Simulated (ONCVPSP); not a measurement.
Pseudopotential generation for Bk (Z = 97): ONCV, PBE, scalar-relativistic.

Bk (Z = 97), optimised norm-conserving Vanderbilt (ONCV), made with ONCVPSP 4.0.1 (PBE, scalar-relativistic). Core [Xe] 4f14 5d10 5f8, reference 6s2 6p6 6d1.5 7s1.5. Waves: 6s+7s: rc 1.65 bohr, ncon 3, nbas 7, qcut 9.6 1/bohr, 2 projectors; 6p: rc 2.35 bohr, ncon 4, nbas 9, qcut 5.3 1/bohr, 2 projectors, debl 2.2 Ha; 6d: rc 3.80 bohr, ncon 4, nbas 8, qcut 3.6 1/bohr, 2 projectors, debl 2.5 Ha; f scattering state at 0.08 Ha: rc 3.15 bohr, ncon 4, nbas 7, qcut 3.8 1/bohr, 2 projectors, debl 0.7 Ha. Local part: polynomial inside 1.50 bohr (lpopt 1, dvloc0 2 Ha). Core correction: none.

Q: Does this generation succeed?

A: No. ONCVPSP 4.0.1 stopped with "ERROR pspot: first pseudo wave function has node, program will stop": the optimised pseudo-wave of the first projector has a node, so the radial equation cannot be inverted for a potential. It happened in the s channel.

Time and hardware: the ONCVPSP run behind this lasted 0.41 s of wall time on one thread (processor not recorded).
